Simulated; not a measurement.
Neutral uranium, configuration [Rn] 5f3 6d1 7s2 (the NIST ground configuration). All-electron calculation, Dirac Kohn-Sham, PBEsol, spin-unpolarised, spherical densities, finite nucleus; open shells are shared between the two j in proportion to 2j + 1; Fermi nuclear charge, rms radius 5.8571 fm. Program: a radial shooting solver on a logarithmic mesh with Libxc functionals.

Normalised radial functions P(r) = r R(r) (large component), r in bohr:

r	6p3/2	7s1/2	5f7/2
0.001427	0.0023	0.0266	0.0000
0.002306	0.0054	0.0342	0.0000
0.003727	0.0124	0.0406	0.0000
0.006023	0.0274	0.0416	0.0000
0.009733	0.0565	0.0299	0.0001
0.01573	0.1032	-0.0017	0.0005
0.02542	0.1509	-0.0462	0.0028
0.04108	0.1342	-0.0605	0.0133
0.06639	-0.0299	0.0102	0.0538
0.1073	-0.2140	0.0892	0.1676
0.1734	-0.0079	-0.0255	0.3527
0.2802	0.3047	-0.1101	0.3880
0.4528	-0.1746	0.1379	-0.0317
0.7318	-0.3686	0.0321	-0.6597
1.183	0.5326	-0.2770	-0.8475
1.911	0.8174	0.1058	-0.5722
3.089	0.3207	0.5532	-0.2490
4.992	0.0397	0.4271	-0.0758
8.067	0.0010	0.1123	-0.0133
13.04	0.0000	0.0082	-0.0010

6p3/2: eigenvalue -21.062 eV, 4 radial nodes at r = 0.0623, 0.175, 0.402, 0.914 bohr, <r> = 1.89 bohr, 90 % of the charge inside 2.74 bohr. 7s1/2: eigenvalue -4.267 eV, 6 radial nodes at r = 0.0154, 0.0634, 0.163, 0.357, 0.760, 1.76 bohr, <r> = 4.05 bohr, 90 % of the charge inside 5.92 bohr. 5f7/2: eigenvalue -2.906 eV, 1 radial node at r = 0.442 bohr, <r> = 1.53 bohr, 90 % of the charge inside 2.54 bohr.

Cost: the calculation behind this needed 0.44 s (wall time) on one thread (processor not recorded).
